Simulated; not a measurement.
Born–Oppenheimer molecular dynamics of CH₄BFSi (8 atoms, charge 0, multiplicity 1). It starts from a relaxed structure.

The calculation used UKS BHLYP-D4/6-31G.

| Quantity | Value |
| --- | --- |
| ensemble | NVT, Langevin thermostat |
| time step | 0.5 fs |
| steps asked | 166 |
| set temperature | 1500 K |
| friction | 0.02 /fs |
| seed | 244809 |

Frames 2.5 fs apart, positions in Å, forces in eV/Å.

Velocities at 15.0 fs (Å/ps):

```
B 6.62 2.41 -6.78
Si 1.78 6.11 -10.68
C 14.48 6.20 -6.67
F 1.08 -8.83 -1.21
H 30.80 -5.80 71.44
H 24.78 -12.07 -4.83
H -26.13 19.71 -20.09
H -1.70 9.57 23.24
```

```xyz
8
Properties=species:S:1:pos:R:3:forces:R:3 time_fs=15.0 energy_less_start_eV=0.887 T=976
B -0.012 1.782 -0.273 -1.66 -1.90 2.04
Si 0.551 -0.128 -0.562 -1.25 0.42 1.92
C -0.124 -1.418 0.587 -0.56 -2.12 -1.91
F -1.320 -1.415 1.334 1.20 0.71 -0.25
H -0.679 1.889 0.857 1.42 0.27 -2.12
H -0.092 2.453 -1.209 0.23 1.01 -0.23
H 1.478 -0.769 -1.473 0.54 -0.28 -0.34
H 0.031 -2.513 0.257 0.07 1.89 0.89
8
Properties=species:S:1:pos:R:3:forces:R:3 time_fs=17.5 energy_less_start_eV=0.988 T=960
B 0.007 1.779 -0.289 -1.44 -1.52 2.54
Si 0.556 -0.114 -0.583 -1.35 0.20 1.99
C -0.091 -1.407 0.561 -1.93 0.30 -0.31
F -1.320 -1.442 1.333 1.79 1.10 -0.66
H -0.574 1.904 0.934 1.30 0.23 -2.75
H -0.024 2.453 -1.230 0.10 0.98 -0.07
H 1.430 -0.753 -1.530 0.70 -0.38 -0.53
H 0.043 -2.436 0.364 0.84 -0.91 -0.22
8
Properties=species:S:1:pos:R:3:forces:R:3 time_fs=20.0 energy_less_start_eV=0.760 T=1464
B 0.025 1.757 -0.291 -0.34 -0.05 -0.46
Si 0.567 -0.099 -0.598 -0.38 -1.04 0.76
C -0.065 -1.392 0.535 -2.73 1.67 0.58
F -1.319 -1.467 1.333 2.27 1.26 -1.15
H -0.392 1.948 0.826 0.16 0.29 -0.72
H 0.021 2.491 -1.255 0.08 -0.02 0.94
H 1.448 -0.811 -1.614 -0.24 0.42 0.50
H 0.140 -2.387 0.464 1.18 -2.53 -0.46
8
Properties=species:S:1:pos:R:3:forces:R:3 time_fs=22.5 energy_less_start_eV=1.058 T=1102
B 0.042 1.737 -0.290 1.16 0.56 -4.73
Si 0.590 -0.088 -0.602 -0.11 -1.50 0.01
C -0.052 -1.369 0.510 -1.62 -3.32 1.03
F -1.310 -1.485 1.329 2.63 1.31 -1.53
H -0.180 2.013 0.726 -1.10 1.00 3.31
H 0.097 2.567 -1.227 -0.10 -0.89 1.24
H 1.456 -0.826 -1.677 -0.59 0.73 0.96
H 0.278 -2.469 0.508 -0.27 2.11 -0.30
8
Properties=species:S:1:pos:R:3:forces:R:3 time_fs=25.0 energy_less_start_eV=0.968 T=1114
B 0.065 1.729 -0.317 0.73 1.27 0.14
Si 0.618 -0.087 -0.601 -0.70 -1.00 0.35
C -0.049 -1.356 0.495 -0.70 -4.19 1.05
F -1.290 -1.490 1.316 2.76 1.17 -1.63
H -0.042 2.122 0.800 -0.53 -0.33 -0.06
H 0.161 2.581 -1.129 -0.17 -0.10 -0.23
H 1.415 -0.779 -1.687 -0.16 0.32 0.51
H 0.410 -2.463 0.495 -1.24 2.85 -0.12
8
Properties=species:S:1:pos:R:3:forces:R:3 time_fs=27.5 energy_less_start_eV=1.057 T=982
B 0.090 1.731 -0.349 0.57 0.76 3.85
Si 0.643 -0.087 -0.596 -1.43 -0.31 1.07
C -0.043 -1.356 0.497 -0.93 -1.14 0.36
F -1.262 -1.480 1.286 2.39 0.95 -1.28
H 0.034 2.233 0.881 -0.45 -1.37 -2.13
H 0.210 2.568 -1.069 -0.02 1.44 -1.88
H 1.373 -0.715 -1.696 0.36 -0.21 -0.14
H 0.457 -2.318 0.474 -0.48 -0.11 0.16
8
Properties=species:S:1:pos:R:3:forces:R:3 time_fs=30.0 energy_less_start_eV=1.116 T=900
B 0.112 1.723 -0.357 0.51 2.67 2.53
Si 0.661 -0.087 -0.594 -1.93 0.07 1.73
C -0.041 -1.360 0.500 -1.18 1.88 -0.47
F -1.220 -1.470 1.261 1.40 0.74 -0.61
H 0.041 2.284 0.841 -0.39 -1.58 -1.90
H 0.219 2.624 -1.100 -0.12 -0.12 -0.75
H 1.325 -0.651 -1.716 0.81 -0.67 -0.82
H 0.507 -2.213 0.512 0.91 -2.99 0.30
8
Properties=species:S:1:pos:R:3:forces:R:3 time_fs=32.5 energy_less_start_eV=0.910 T=954
B 0.127 1.723 -0.348 0.44 3.31 -0.96
Si 0.670 -0.089 -0.594 -1.60 0.03 1.25
C -0.045 -1.357 0.507 2.56 -1.13 -1.32
F -1.178 -1.459 1.232 -0.24 0.57 0.47
H -0.015 2.249 0.715 -0.42 -0.68 0.06
H 0.218 2.672 -1.205 -0.11 -1.69 0.79
H 1.298 -0.629 -1.772 0.58 -0.55 -0.44
H 0.612 -2.248 0.569 -1.20 0.14 0.14
8
Properties=species:S:1:pos:R:3:forces:R:3 time_fs=35.0 energy_less_start_eV=1.061 T=845
B 0.138 1.748 -0.350 0.81 0.78 -4.50
Si 0.666 -0.095 -0.583 -0.74 0.19 -0.16
C -0.025 -1.354 0.517 4.15 -2.16 -1.61
F -1.149 -1.444 1.210 -1.19 0.37 1.14
H -0.137 2.190 0.594 -1.10 1.03 3.33
H 0.191 2.619 -1.272 0.14 -1.34 0.98
H 1.322 -0.647 -1.837 -0.01 -0.02 0.78
H 0.689 -2.264 0.604 -2.07 1.15 0.03
8
Properties=species:S:1:pos:R:3:forces:R:3 time_fs=37.5 energy_less_start_eV=0.691 T=1107
B 0.149 1.784 -0.369 -0.45 -0.29 -1.20
Si 0.662 -0.100 -0.567 -0.17 0.63 -0.86
C 0.008 -1.363 0.519 2.41 -0.54 -1.26
F -1.130 -1.438 1.196 -1.34 0.45 1.17
H -0.303 2.194 0.604 -0.22 0.17 0.97
H 0.141 2.513 -1.300 0.44 0.10 -0.05
H 1.349 -0.659 -1.848 -0.20 0.21 1.21
H 0.658 -2.207 0.662 -0.47 -0.72 0.03
8
Properties=species:S:1:pos:R:3:forces:R:3 time_fs=40.0 energy_less_start_eV=0.816 T=915
B 0.169 1.812 -0.389 -2.24 -1.23 2.17
Si 0.660 -0.104 -0.548 0.23 1.19 -1.03
C 0.054 -1.377 0.515 0.19 0.36 -0.41
F -1.114 -1.427 1.189 -0.78 0.61 0.78
H -0.483 2.173 0.648 1.32 -0.36 -1.40
H 0.110 2.428 -1.338 0.53 1.22 -1.04
H 1.385 -0.642 -1.790 -0.02 0.10 0.94
H 0.616 -2.222 0.709 0.77 -1.90 0.00
8
Properties=species:S:1:pos:R:3:forces:R:3 time_fs=42.5 energy_less_start_eV=0.897 T=1094
B 0.187 1.839 -0.399 -3.02 -1.36 1.79
Si 0.659 -0.103 -0.525 0.49 1.72 -0.97
C 0.096 -1.385 0.513 0.16 -2.13 1.11
F -1.102 -1.401 1.180 -0.35 0.71 0.50
H -0.596 2.136 0.626 1.90 -0.14 -1.80
H 0.130 2.410 -1.409 0.61 0.87 -0.18
H 1.454 -0.618 -1.679 0.32 -0.09 0.37
H 0.598 -2.323 0.776 -0.09 0.42 -0.82
```

Of the whole run (83 fs, mean temperature of the second half 1240 K): The mean temperature of the second half is 17 % below the set value. A run of 0.083 ps of so small a system gives no equilibrium averages. Limits of this set-up: no polarisation functions.

The run took 3.9 min on 1 thread of Intel(R) Xeon(R) 6975P-C (Granite Rapids), with other jobs on the host, peak memory 0.16 GiB.
